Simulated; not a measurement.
All-electron atom: Es73+ in [Ar] 3d8. All-electron calculation, scalar-relativistic Kohn-Sham, LB94 model potential, spin-polarised, spherical densities, finite nucleus; open shells are filled with parallel spins first (spin-orbit coupling, left out, can overturn this in heavy ions); Fermi nuclear charge, rms radius 5.85 fm (estimated from 0.836 A^(1/3) + 0.57 fm). Program: a radial shooting solver on a logarithmic mesh with Libxc functionals.

Unscreened Slater integrals over Kohn-Sham orbitals (cm^-1). They are taken over the spin-up orbitals. Empty in this configuration: 4s.

integral,value
"F0(3d,3d)",1644900
"F2(3d,3d)",846740
"F4(3d,3d)",546900
"F0(3d,3p)",1539200
"F2(3d,3p)",739080
"G1(3d,3p)",798400
"G3(3d,3p)",531800
"F0(3d,3s)",1569800
"G2(3d,3s)",667310
"F0(3d,4s)",976820
"G2(3d,4s)",101110
"F0(3p,3p)",1480200
"F2(3p,3p)",735820
"F0(3p,3s)",1502500
"G1(3p,3s)",979690
"F0(3p,4s)",959060
"G1(3p,4s)",104090
"F0(3s,3s)",1529300
"F0(3s,4s)",965620
"G0(3s,4s)",79526
"F0(4s,4s)",787080

Derived for the open shells (J is the average intra-shell exchange parameter used in DFT+U). 3d: Racah B = F2/49 - 5 F4/441 = 11080 cm^-1, C = 35 F4/441 = 43400 cm^-1, C/B = 3.92, F4/F2 = 0.646, J = (F2 + F4)/14 = 99550 cm^-1.

The calculation behind this took 0.19 s of wall time on one thread (processor not recorded).
